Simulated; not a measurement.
Reaction (β-hydride elimination): `C[S][Zn][CH](C)C` → `C[S][ZnH]` + propene

Computed with an electronic-structure code on PBE0-D4/def2-TZVP structures; ΔE is electronic, products minus reactants. CBS: MP2 limit from def2 TZ/QZ plus the TZ coupled-cluster correction, frozen cores. DFT in def2-TZVPP. B3LYP here is the variant with VWN-RPA as its local correlation; programs differ in this. Scalar relativity is left out up to krypton. Each species was taken in one conformer, which may not be the lowest.

| level | ΔE (kJ/mol) |
| --- | --- |
| PBE-D4 | 105.9 |
| PBE0-D4 | 110.9 |
| B3LYP-D4 | 89.5 |
| BHLYP | 82.1 |
| LC-ωPBE | 109.1 |
| MP2/def2-SVP | 121.4 |
| CCSD(T)/def2-SVP | 106.5 |
| MP2/CBS(def2) | 117.6 |

**Question.** What does CCSD(T)/CBS give? (Best estimate.)

**Answer.** The program gave: +102.1 kJ/mol. The listed levels differ from it by 3.8, 8.8, -12.6, -20.0, 7.0, 19.3, 4.4, 15.5 kJ/mol.

Largest T1 diagnostic among the species: 0.014.

From r2SCAN to r2SCAN0 (25 % exact exchange), in def2-TZVPP and without D4, ΔE moves by +3.8 kJ/mol. Leaving LDA and LC-ωPBE aside and taking each functional with its dispersion term where it has one, the values, not all of them listed here, spread over 30.6 kJ/mol, from BLYP-D4 to PBE-QIDH. LDA lies +36.1 kJ/mol from PBE without D4. At CCSD(T), def2-SVP lies +4.4 kJ/mol from the extrapolated value and def2-TZVPP −3.0 kJ/mol.

Wall times of runs on species here (7 to 16 atoms): CCSD(T)/def2-SVP single point, 0.85 s on 2 threads; PBE0-D4/def2-TZVP vibrational analysis (3 runs), 38 s to 2.2 min each on 2 to 4 threads, plus one NVIDIA H100 GPU for one of the runs. The processor was Arm Neoverse V2 (where recorded). Some hosts and some GPUs were shared, and the program was a development build.
